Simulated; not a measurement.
Values are calculated unless marked as measured or tabulated.
Ionisation ladder of europium, from Eu XXIII to Eu XLIV. Each ion is in the ground configuration listed by NIST, and IE = E(next ion) - E(this ion). Level of theory: scalar-relativistic Kohn-Sham, r2SCAN, spin-polarised, spherical densities, finite nucleus; open shells are filled with parallel spins first (spin-orbit coupling, left out, can overturn this in heavy ions); meta-GGA in the generalised Kohn-Sham scheme; Fermi nuclear charge, rms radius 5.1115 fm (a radial shooting solver on a logarithmic mesh with Libxc functionals).

Eu XXIII: configuration [Kr] 4d5; E (hartree) -10641.5653; IE, Delta-SCF (eV) 717.94; -e(HOMO) (eV) 698.95; HOMO 4d up; <r> HOMO (bohr) 0.567; IE, NIST (eV) 709; kind theory; error (eV) +8.9
Eu XXIV: configuration [Kr] 4d4; E (hartree) -10615.1816; IE, Delta-SCF (eV) 756.75; -e(HOMO) (eV) 737.56; HOMO 4d up; <r> HOMO (bohr) 0.561; IE, NIST (eV) 755; kind theory; error (eV) +1.7
Eu XXV: configuration [Kr] 4d3; E (hartree) -10587.3716; IE, Delta-SCF (eV) 795.96; -e(HOMO) (eV) 776.59; HOMO 4d up; <r> HOMO (bohr) 0.555; IE, NIST (eV) 795; kind theory; error (eV) +1.0
Eu XXVI: configuration [Kr] 4d2; E (hartree) -10558.1208; IE, Delta-SCF (eV) 835.50; -e(HOMO) (eV) 815.98; HOMO 4d up; <r> HOMO (bohr) 0.549; IE, NIST (eV) 838; kind theory; error (eV) -2.5
Eu XXVII: configuration [Kr] 4d1; E (hartree) -10527.4167; IE, Delta-SCF (eV) 875.33; -e(HOMO) (eV) 855.68; HOMO 4d up; <r> HOMO (bohr) 0.544; IE, NIST (eV) 879; kind theory; error (eV) -3.7
Eu XXVIII: configuration [Kr]; E (hartree) -10495.2490; IE, Delta-SCF (eV) 1051.9; -e(HOMO) (eV) 1032.1; HOMO 4p; <r> HOMO (bohr) 0.532; IE, NIST (eV) 1037; kind theory; error (eV) +14.9
Eu XXIX: configuration [Ar] 3d10 4s2 4p5; E (hartree) -10456.5908; IE, Delta-SCF (eV) 1092.2; -e(HOMO) (eV) 1072.6; HOMO 4p down; <r> HOMO (bohr) 0.528; IE, NIST (eV) 1078; kind theory; error (eV) +14.2
Eu XXX: configuration [Ar] 3d10 4s2 4p4; E (hartree) -10416.4548; IE, Delta-SCF (eV) 1131.3; -e(HOMO) (eV) 1112.4; HOMO 4p down; <r> HOMO (bohr) 0.524; IE, NIST (eV) 1124; kind theory; error (eV) +7.3
Eu XXXI: configuration [Ar] 3d10 4s2 4p3; E (hartree) -10374.8788; IE, Delta-SCF (eV) 1187.5; -e(HOMO) (eV) 1167.0; HOMO 4p up; <r> HOMO (bohr) 0.520; IE, NIST (eV) 1167; kind theory; error (eV) +20.5
Eu XXXII: configuration [Ar] 3d10 4s2 4p2; E (hartree) -10331.2395; IE, Delta-SCF (eV) 1229.1; -e(HOMO) (eV) 1208.9; HOMO 4p up; <r> HOMO (bohr) 0.516; IE, NIST (eV) 1249; kind theory; error (eV) -19.9
Eu XXXIII: configuration [Ar] 3d10 4s2 4p1; E (hartree) -10286.0716; IE, Delta-SCF (eV) 1269.6; -e(HOMO) (eV) 1250.1; HOMO 4p up; <r> HOMO (bohr) 0.513; IE, NIST (eV) 1296; kind theory; error (eV) -26.4
Eu XXXIV: configuration [Ar] 3d10 4s2; E (hartree) -10239.4150; IE, Delta-SCF (eV) 1410.1; -e(HOMO) (eV) 1392.9; HOMO 4s; <r> HOMO (bohr) 0.498; IE, NIST (eV) 1406; kind theory; error (eV) +4.1
Eu XXXV: configuration [Ar] 3d10 4s1; E (hartree) -10187.5950; IE, Delta-SCF (eV) 1458.3; -e(HOMO) (eV) 1441.0; HOMO 4s up; <r> HOMO (bohr) 0.495; IE, NIST (eV) 1456.1; kind semi-emp.; error (eV) +2.3
Eu XXXVI: configuration [Ar] 3d10; E (hartree) -10134.0025; IE, Delta-SCF (eV) 2511.0; -e(HOMO) (eV) 2462.7; HOMO 3d; <r> HOMO (bohr) 0.219; IE, NIST (eV) 2495; kind theory; error (eV) +16.0
Eu XXXVII: configuration [Ar] 3d9; E (hartree) -10041.7263; IE, Delta-SCF (eV) 2610.2; -e(HOMO) (eV) 2561.5; HOMO 3d down; <r> HOMO (bohr) 0.217; IE, NIST (eV) 2591; kind theory; error (eV) +19.2
Eu XXXVIII: configuration [Ar] 3d8; E (hartree) -9945.8032; IE, Delta-SCF (eV) 2710.4; -e(HOMO) (eV) 2661.2; HOMO 3d down; <r> HOMO (bohr) 0.215; IE, NIST (eV) 2697; kind theory; error (eV) +13.4
Eu XXXIX: configuration [Ar] 3d7; E (hartree) -9846.1996; IE, Delta-SCF (eV) 2811.3; -e(HOMO) (eV) 2761.8; HOMO 3d down; <r> HOMO (bohr) 0.213; IE, NIST (eV) 2807; kind theory; error (eV) +4.3
Eu XL: configuration [Ar] 3d6; E (hartree) -9742.8869; IE, Delta-SCF (eV) 2912.8; -e(HOMO) (eV) 2863.1; HOMO 3d down; <r> HOMO (bohr) 0.211; IE, NIST (eV) 2914; kind theory; error (eV) -1.2
Eu XLI: configuration [Ar] 3d5; E (hartree) -9635.8444; IE, Delta-SCF (eV) 3055.8; -e(HOMO) (eV) 3003.7; HOMO 3d up; <r> HOMO (bohr) 0.208; IE, NIST (eV) 3022; kind theory; error (eV) +33.8
Eu XLII: configuration [Ar] 3d4; E (hartree) -9523.5457; IE, Delta-SCF (eV) 3163.0; -e(HOMO) (eV) 3110.4; HOMO 3d up; <r> HOMO (bohr) 0.206; IE, NIST (eV) 3168; kind theory; error (eV) -5.0
Eu XLIII: configuration [Ar] 3d3; E (hartree) -9407.3087; IE, Delta-SCF (eV) 3271.0; -e(HOMO) (eV) 3218.0; HOMO 3d up; <r> HOMO (bohr) 0.205; IE, NIST (eV) 3279; kind theory; error (eV) -8.0
Eu XLIV: configuration [Ar] 3d2; E (hartree) -9287.1023; IE, Delta-SCF (eV) 3379.7; -e(HOMO) (eV) 3326.4; HOMO 3d up; <r> HOMO (bohr) 0.203; IE, NIST (eV) 3398; kind theory; error (eV) -18.3

Reference values: NIST Atomic Spectra Database (exp. = measured, semi-emp. = semi-empirical, theory = theoretical value adopted there). The ionisation energy per charge of the ion left behind rises most, in proportion, at Eu XXXVI ([Ar] 3d10), from 41.666 to 69.749 eV. Open shells are spherical and high-spin; term and fine-structure splittings are not resolved. Spin-orbit splitting is averaged out at the scalar-relativistic level.

Cost: 23 timed runs behind this took 0.11 to 0.18 s of wall time each (median 0.13 s), on one thread (processor not recorded).
